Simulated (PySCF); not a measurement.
[Lu(Cp)2]+ at several levels of theory

Computed with PySCF 2.14.0 (density fitting, no spin-orbit coupling) at the geometry relaxed with r2SCAN:

```xyz
21
[Lu(Cp)2]+ (singlet in the valence; each metal's 4f electrons, 14 of them, lie in its core potential, out of spins and levels)
Lu   -0.5430    0.2862    0.0001
C     0.1641    1.1260    2.2957
C    -0.9597    0.2783    2.5143
C    -0.5811   -1.0498    2.1610
C     0.7711   -1.0210    1.7204
C     1.2319    0.3253    1.8005
H     0.2134    2.1961    2.5151
H    -1.9189    0.5807    2.9422
H    -1.2041   -1.9430    2.2574
H     1.3656   -1.8847    1.4159
H     2.2426    0.6713    1.5728
C     0.1019   -1.2606   -1.8969
C    -0.9761   -0.4713   -2.3921
C    -0.5309    0.8784   -2.4777
C     0.8251    0.9220   -2.0394
C     1.2163   -0.3993   -1.6854
H     0.0951   -2.3444   -1.7578
H    -1.9559   -0.8450   -2.7018
H    -1.1068    1.7208   -2.8698
H     1.4690    1.8050   -2.0276
H     2.2081   -0.7054   -1.3469
```

```
 level                                                 basis    state  HOMO (eV)  gap (eV)  charge on Lu1 (e)  population of f-type functions on Lu1 (polarisation alone where 4f lies in the core)  dipole about the centre of mass (D)  largest force component (eV/Å)
r2SCAN     Lu lcecp-1-SVP with ECP60, C def2-SVP, H def2-SVP  singlet     -10.40      3.77               0.92                                                                                  0.04                                 2.12                            0.02
  TPSS                                              the same  singlet     -10.18      3.54               0.82                                                                                  0.04                                 2.01                            0.22
r2SCAN  Lu lcecp-1-TZVP with ECP60, C def2-TZVP, H def2-TZVP  singlet     -10.29      3.75               1.24                                                                                  0.03                                 2.04                            0.37
```

In the lcecp rows the 4f levels are missing from HOMO and gap, and the state counts the valence alone.

Charges are Mulliken's, which hang on the basis. The relaxation used the grid (50, 194), these runs (75, 302) or, all-electron (x2c bases, spin-free X2C Hamiltonian), (99, 590).

**Question.** A further run in the first row's basis gives HOMO (eV) -10.58, gap (eV) 4.26, charge on Lu1 (e) 0.89, population of f-type functions on Lu1 (polarisation alone where 4f lies in the core) 0.04, dipole about the centre of mass (D) 2.06, largest force component (eV/Å) 0.09. Which level was it?
A. TPSSh
B. HF
C. CAM-B3LYP

**Answer.** A. The others give HOMO -13.15 eV (HF); -12.37 eV (CAM-B3LYP).

In the first row's basis the gap widens with exact exchange: 3.5 to 3.8 eV for TPSS, r2SCAN (none); 4.3 eV for TPSSh (a fixed share); 7.1 to 9.7 eV for CAM-B3LYP, Hartree–Fock (rising or full at long range).

No frequency check is given that shows the relaxed geometry to be a minimum. An lcecp potential fixes the number of 4f electrons, so in runs with it no electron can move into or out of that shell.

Run times: 6 timed runs behind this (inputs of 21 atoms) took 13 s to 4.3 min of wall time each (median 49 s), on 4 threads of Arm Neoverse V1. The hosts were shared with other jobs.
